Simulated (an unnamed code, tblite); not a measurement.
Forces on In(NCMe)Cl3 (C₂H₃Cl₃InN) at its r2SCAN-D4/def2-SVP geometry. Charge 0, multiplicity 1.

In the def2 sets In takes a core potential; there is no spin–orbit coupling. The xTB rows come from tblite.

GFN1-xTB (tblite), largest force 1.44 eV/Å:

```xyz
10
positions Å, forces eV/Å
C     0.401    0.706    0.434   -0.476   -0.850   -0.512
C     1.026    1.821    1.106    0.067    0.121    0.072
Cl   -2.715   -0.756   -2.409    0.228   -0.169    0.173
Cl   -1.831   -3.167    0.690    0.104    0.173   -0.265
Cl    0.769   -2.771   -2.356   -0.264    0.117    0.166
In   -1.109   -1.968   -1.196   -0.137   -0.242   -0.149
N    -0.100   -0.187   -0.105    0.625    1.112    0.673
H     1.860    1.461    1.726   -0.261    0.116   -0.193
H     0.290    2.327    1.748    0.233   -0.157   -0.200
H     1.410    2.535    0.362   -0.119   -0.222    0.236
```

GFN2-xTB (tblite), largest force 1.67 eV/Å:

```
C -0.286 -0.510 -0.308
C -0.161 -0.287 -0.174
Cl 0.284 -0.159 0.222
Cl 0.140 0.236 -0.284
Cl -0.284 0.171 0.213
In -0.195 -0.344 -0.211
N 0.722 1.287 0.778
H -0.269 0.057 -0.209
H 0.187 -0.195 -0.215
H -0.138 -0.256 0.187
```

PBE-D4/def2-TZVP (unnamed code), largest force 0.10 eV/Å:

```
C -0.042 -0.076 -0.045
C 0.018 0.033 0.020
Cl 0.060 -0.038 0.046
Cl 0.029 0.049 -0.063
Cl -0.064 0.035 0.044
In -0.027 -0.048 -0.029
N 0.035 0.064 0.038
H -0.030 0.019 -0.021
H 0.032 -0.015 -0.022
H -0.012 -0.023 0.032
```

Wall time with 10 atoms in the input: PBE-D4/def2-TZVP single point in the unnamed code, 3.6 s on 4 threads, on Arm Neoverse V2. Time covers all that its run computed. The hosts were shared, and the unnamed code was a development build.
